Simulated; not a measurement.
The numbers below are computed, except where a source is named.
All-electron atom: Cr III in [Ar] 3d4.

Code: a radial shooting solver on a logarithmic mesh with Libxc functionals. Model: scalar-relativistic Kohn-Sham, XLYP, spin-polarised, spherical densities, finite nucleus; open shells are filled with parallel spins first; Fermi nuclear charge, rms radius 3.6452 fm.

Energy parts (hartree):
| part | energy |
|---|---|
| total | -1050.31431 |
| kinetic | 1061.05282 |
| electron-nucleus | -2489.26804 |
| Hartree | 426.65691 |
| exchange-correlation | -48.75599 |

Orbitals (lengths in bohr, moments of r in powers of bohr):
orbital  occ.  eigenvalue (hartree)      <r>       <r^4>     <r^2>
1s up       1             -217.0031  0.06354  0.00007585  0.005430
1s down     1             -217.0035  0.06354  0.00007585  0.005430
2s up       1             -25.31506   0.2934     0.01814    0.1017
2s down     1             -25.26012   0.2929     0.01801    0.1014
2p up       3             -21.40223   0.2601     0.01421   0.08330
2p down     3             -21.36004   0.2596     0.01407   0.08294
3s up       1              -3.53962   0.8966       1.395    0.9278
3s down     1              -3.39098   0.9001       1.429    0.9359
3p up       3              -2.48649   0.9543       2.011     1.073
3p down     3              -2.34209   0.9617       2.114     1.092
3d up       4              -0.88308    1.213       8.479     1.886
3d down     0              -0.75890    1.292       11.74     2.179
4s up       0              -0.70729    2.654       96.41     7.969
4p up       0              -0.51127    3.135       191.5     11.16

The highest occupied level is 3d up at -24.030 eV. The density falls to 0.001 e/bohr^3 at r = 3.10 bohr.

Cost: the run behind this took 0.19 s (wall time) on one thread (processor not recorded).
